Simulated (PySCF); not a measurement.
**Finite-field polarisability of Ar²⁺ (argon, charge +2)**

[Ne] 3s2 3p4, high-spin 3P determinant. All numbers are calculated (PySCF 2.14, scalar relativity by spin-free X2C-1e, in aug-cc-pVQZ-DK). Frozen: [Ne]. Energy changes in a uniform field (μhartree):

```
axis  F (au)        HF       MP2      CCSD   CCSD(T)
   x  0.0064   -98.629   -97.648   -97.258   -97.247
   x  0.0128  -394.541  -390.619  -389.063  -389.020
   y  0.0066  -100.648  -100.933  -100.783  -100.869
   y  0.0132  -402.649  -403.793  -403.192  -403.538
```

By symmetry the remaining axis equals x.

Question: Derive α along x at CCSD(T) from the two fields.

Answer: With ΔE = −αF²/2 − γF⁴/24, α = −(16 ΔE(F) − ΔE(2F))/(6F²) = 4.748 bohr³.

Question: And the mean polarisability at each level?

Answer: The components xx, yy, zz at CCSD(T) are 4.748, 4.631, 4.748, the third axis being equal by symmetry to one of the two computed. Means: HF 4.751, MP2 4.723, CCSD 4.708, CCSD(T) 4.709 bohr³.
